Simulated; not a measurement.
No I, configuration [Rn] 5f14 7s2. Calculated with a radial shooting solver on a logarithmic mesh with Libxc functionals: Dirac Kohn-Sham, PBE, spin-unpolarised, spherical densities, point nucleus.

Normalised radial functions P(r) = r R(r) (large component), r in bohr:

r	6p1/2	7s1/2
0.0004924	0.0122	0.0176
0.0005778	0.0137	0.0193
0.0006781	0.0155	0.0212
0.0007958	0.0175	0.0232
0.0009338	0.0199	0.0253
0.001105	0.0227	0.0276
0.001296	0.0259	0.0299
0.001521	0.0295	0.0322
0.001785	0.0338	0.0345
0.002095	0.0388	0.0366
0.002458	0.0446	0.0385
0.002885	0.0514	0.0401
0.003386	0.0594	0.0411
0.003973	0.0686	0.0414
0.0047	0.0799	0.0407
0.005515	0.0922	0.0388
0.006472	0.1060	0.0353
0.007595	0.1214	0.0300
0.008913	0.1379	0.0227
0.01046	0.1549	0.0132
0.01227	0.1715	0.0017
0.0144	0.1860	-0.0115
0.0169	0.1962	-0.0257
0.02	0.1990	-0.0403
0.02347	0.1904	-0.0519
0.02754	0.1671	-0.0592
0.03232	0.1258	-0.0595
0.03792	0.0650	-0.0508
0.0445	-0.0133	-0.0319
0.05222	-0.1022	-0.0038
0.06129	-0.1883	0.0297
0.07192	-0.2523	0.0613
0.08508	-0.2711	0.0821
0.09984	-0.2235	0.0801
0.1172	-0.1065	0.0516
0.1375	0.0621	0.0000
0.1613	0.2380	-0.0602
0.1893	0.3580	-0.1056
0.2222	0.3614	-0.1126
0.2607	0.2200	-0.0694
0.306	-0.0375	0.0141
0.362	-0.3357	0.1089
0.4248	-0.5222	0.1605
0.4985	-0.5148	0.1414
0.585	-0.2878	0.0494
0.6865	0.0959	-0.0825
0.8056	0.5138	-0.2007
0.9453	0.8422	-0.2563
1.109	1.0063	-0.2246
1.302	0.9967	-0.1110
1.54	0.8459	0.0656
1.807	0.6365	0.2483
2.121	0.4251	0.4086
2.489	0.2516	0.5212
2.921	0.1311	0.5745
3.427	0.0595	0.5684
4.022	0.0231	0.5108
4.72	0.0075	0.4165
5.539	0.0019	0.3074
6.552	0.0004	0.2001
7.689	0.0001	0.1183
9.023	0.0000	0.0612
10.59	0.0000	0.0272
12.43	0.0000	0.0102

6p1/2: eigenvalue -38.600 eV, 4 radial nodes at r = 0.0434, 0.130, 0.300, 0.662 bohr, <r> = 1.35 bohr, 90 % of the charge inside 1.96 bohr. 7s1/2: eigenvalue -4.150 eV, 6 radial nodes at r = 0.0125, 0.0532, 0.137, 0.299, 0.623, 1.45 bohr, <r> = 3.76 bohr, 90 % of the charge inside 5.62 bohr.

Timing: the run behind this took 0.34 s of wall time on one thread (processor not recorded).
